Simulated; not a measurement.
Fm2+, configuration [Rn] 5f12. Method: Dirac Kohn-Sham, PBE, spin-unpolarised, spherical densities, finite nucleus; open shells fill j = l - 1/2 first; Fermi nuclear charge, rms radius 5.89 fm (estimated from 0.836 A^(1/3) + 0.57 fm); computed with a radial shooting solver on a logarithmic mesh with Libxc functionals.

Unscreened Slater integrals over Kohn-Sham orbitals (eV). Large and small components are both included.

| integral | value |
|---|---|
| F0(5f7/2,5f7/2) | 22.021 |
| F2(5f7/2,5f7/2) | 10.731 |
| F4(5f7/2,5f7/2) | 6.9534 |
| F6(5f7/2,5f7/2) | 5.0884 |
| F0(5f7/2,5f5/2) | 22.413 |
| F2(5f7/2,5f5/2) | 10.942 |
| F4(5f7/2,5f5/2) | 7.0984 |
| G2(5f7/2,5f5/2) | 10.923 |
| G4(5f7/2,5f5/2) | 7.0886 |
| G6(5f7/2,5f5/2) | 5.1910 |
| F0(5f7/2,6p3/2) | 16.743 |
| F2(5f7/2,6p3/2) | 7.0607 |
| G2(5f7/2,6p3/2) | 4.4864 |
| G4(5f7/2,6p3/2) | 3.2979 |
| F0(5f7/2,6p1/2) | 19.027 |
| G4(5f7/2,6p1/2) | 4.6922 |
| F0(5f5/2,5f5/2) | 22.823 |
| F2(5f5/2,5f5/2) | 11.175 |
| F4(5f5/2,5f5/2) | 7.2607 |
| F0(5f5/2,6p3/2) | 16.902 |
| F2(5f5/2,6p3/2) | 6.9844 |
| G2(5f5/2,6p3/2) | 4.2593 |
| G4(5f5/2,6p3/2) | 3.1585 |
| F0(5f5/2,6p1/2) | 19.260 |
| G2(5f5/2,6p1/2) | 6.3457 |
| F0(6p3/2,6p3/2) | 14.626 |
| F2(6p3/2,6p3/2) | 7.9681 |
| F0(6p3/2,6p1/2) | 15.816 |
| G2(6p3/2,6p1/2) | 7.8502 |
| F0(6p1/2,6p1/2) | 17.499 |

Timing: the calculation behind this needed 0.25 s on one thread (processor not recorded).
